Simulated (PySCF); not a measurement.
Stepwise substitution at one centre (Si Br-C2H5). All species are isolated molecules in the gas phase. One relaxed conformer stands for each flexible species; it need not be the lowest. Strings in code marks are SMILES.

These are PySCF with B3LYP-D3(BJ)/def2-TZVP // B3LYP-D3(BJ)/def2-SVP values and carry that method's errors. B3LYP has the VWN-RPA correlation part, as in Gaussian. Delta-SCF ions had no search for a lower state. 

```json
[
 {"species": "0 of 4 Br replaced by C2H5 (`Br[Si](Br)(Br)Br`)", "HOMO (eV)": "-8.43", "vertical ionisation energy (Delta-SCF) (eV)": "10.34", "S1 oscillator strength": "0.000", "HOMO–LUMO gap (eV)": "(withheld)"},
 {"species": "1 of 4 Br replaced by C2H5 (`CC[Si](Br)(Br)Br` (C–C–Si–Br torsion 60°))", "HOMO (eV)": "-8.10", "vertical ionisation energy (Delta-SCF) (eV)": "10.09", "S1 oscillator strength": "0.000", "HOMO–LUMO gap (eV)": "6.86"},
 {"species": "2 of 4 Br replaced by C2H5 (`CC[Si](Br)(Br)CC` (C–C–Si–Br torsion 64°, Br–Si–C–C torsion -178°))", "HOMO (eV)": "-7.79", "vertical ionisation energy (Delta-SCF) (eV)": "9.61", "S1 oscillator strength": "(withheld)", "HOMO–LUMO gap (eV)": "(withheld)"},
 {"species": "3 of 4 Br replaced by C2H5 (`C([Si](CC)(Br)CC)C`)", "HOMO (eV)": "-7.48", "vertical ionisation energy (Delta-SCF) (eV)": "9.37", "S1 oscillator strength": "(withheld)", "HOMO–LUMO gap (eV)": "7.86"}
]
```

Q: Some entries are withheld; supply them.

A: 
- 0 of 4 Br replaced by C2H5 (`Br[Si](Br)(Br)Br`), HOMO–LUMO gap (eV): 6.25
- 2 of 4 Br replaced by C2H5 (`CC[Si](Br)(Br)CC` (C–C–Si–Br torsion 64°, Br–Si–C–C torsion -178°)), S1 oscillator strength: 0.028
- 2 of 4 Br replaced by C2H5 (`CC[Si](Br)(Br)CC` (C–C–Si–Br torsion 64°, Br–Si–C–C torsion -178°)), HOMO–LUMO gap (eV): 7.53
- 3 of 4 Br replaced by C2H5 (`C([Si](CC)(Br)CC)C`), S1 oscillator strength: 0.019
